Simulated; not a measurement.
One reagent, a row of partners

Four-centre ligand exchange: SiH₃OF ([OH][SiH2][F]) meets different reagents, and the same bond of it breaks. Each row is one chosen step, not always the lowest open to these reactants.

Gas-phase electronic energies, without zero-point energy, by CCSD(T) at an estimated basis limit (MP2 extrapolated from triple and quadruple zeta, plus CCSD(T) − MP2 in triple zeta); the program, def2-TZVPP and QZVPP, frozen cores, on PBE0-D4/def2-TZVP structures. Extrapolation: Hartree–Fock as exp(−7.88 √X), correlation as X^−2.97. All energies, in kJ/mol, count from the separated reactants, without counterpoise correction; the start and end structures are the complexes reached by relaxing down from the saddle, and deeper ones may exist. Brackets give SMILES, or, where every atom is bracketed, only which atoms are joined. Steps whose reference was doubtful or whose search ended elsewhere are left out.

| reactants | products | broken | formed | start structure | saddle | end structure | saddle by PBE0-D4/TZ |
| --- | --- | --- | --- | --- | --- | --- | --- |
| SiH₃OF ([OH][SiH2][F]) + NH₃ | SiNH₅O ([NH2][SiH2][OH]) + HF | F–Si, H–N | F–H, N–Si | -15.1 | 107.7 | 41.9 | 88.1 |
| SiH₃OF ([OH][SiH2][F]) + H₂S | SiH₄SO ([OH][SiH2][SH]) + HF | F–Si, H–S | F–H, S–Si | -8.9 | 178.1 | 53.0 | 148.1 |
| SiH₃OF ([OH][SiH2][F]) + CH₄ | CH₆OSi ([CH3][SiH2][OH]) + HF | C–H, F–Si | C–Si, F–H | -4.5 | 292.8 | 117.2 | 264.8 |
| SiH₃OF ([OH][SiH2][F]) + SiH₄ | Si₂H₆O ([OH][SiH2][SiH3]) + HF | F–Si, H–Si | F–H, Si–Si | -3.8 | ? | 144.0 | 255.4 |

(1) What is the height of the saddle for SiH₃OF ([OH][SiH2][F]) + SiH₄? (Judge from chemistry; the value comes from the calculation.)

(2) How do the PBE0-D4 saddles lie against the coupled-cluster estimate?

T1 diagnostic: at most 0.014.

For scale, one of the runs: CCSD(T)/def2-TZVPP, 244 basis functions, launched by `dft run in.yaml --threads 4 --pin off --events-out ev --progress --plain --max-ram 9574MiB`. The run took 2.8 min on 4 CPU threads of an Intel Xeon (shared host), with 4.7 GiB of host memory at its peak.

Answers

(1) The calculation gives: 293.3 kJ/mol relative to the separated reactants, the highest of the series; above its start structure the barrier is 293.3 − (-3.8) ≈ 297.1 kJ/mol.

(2) All lower, by 19.6 to 37.9 kJ/mol.
